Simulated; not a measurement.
Computed with an electronic-structure code on PBE0-D4/def2-TZVP structures; ΔE is electronic, products minus reactants. CBS: MP2 limit from def2 TZ/QZ plus the TZ coupled-cluster correction, frozen cores. This one scheme is used for every species. Functionals use def2-TZVPP. Each species was taken in one conformer, which may not be the lowest.

Consider the ligand exchange at the Si–O bond: `C[SiH](O)F` + `BO` → `BO[SiH](C)F` + H₂O.

```
          level  ΔE (kJ/mol)
         r2SCAN         10.1
CCSD/def2-TZVPP          5.8
```

Problem. What does CCSD(T)/CBS give? (Estimate.)

Solution. The program gave: +3.3 kJ/mol. The listed levels differ from it by 6.8, 2.5 kJ/mol.

Largest T1 diagnostic among the species: 0.014.

From PBE to PBE0 (25 % exact exchange), in def2-TZVPP and without D4, ΔE moves by −3.0 kJ/mol. The D4 term adds −4.2 kJ/mol with B3LYP and −2.4 kJ/mol with PBE0; it sums over pairs of atoms, weighted by their polarisabilities, and B3LYP, whose exchange is more repulsive, gets the larger term.

B3LYP here is the variant with VWN-RPA as its local correlation; programs differ in this.

CCSD(T)/CBS has its own doubt, a few kJ/mol and more with outer-core shells, so smaller differences from it don't rank the levels.

Wall-clock times of runs on species here (3 to 11 atoms): PBE0-D4/def2-TZVPP single point (4 runs), 0.2 to 2.5 s each; CCSD(T)/def2-TZVPP single point (4 runs), 0.3 s to 2.3 min each. They ran on 2 to 4 threads of Arm Neoverse V2 (where recorded). Some hosts were shared, so the times are rough. The program was a development build.
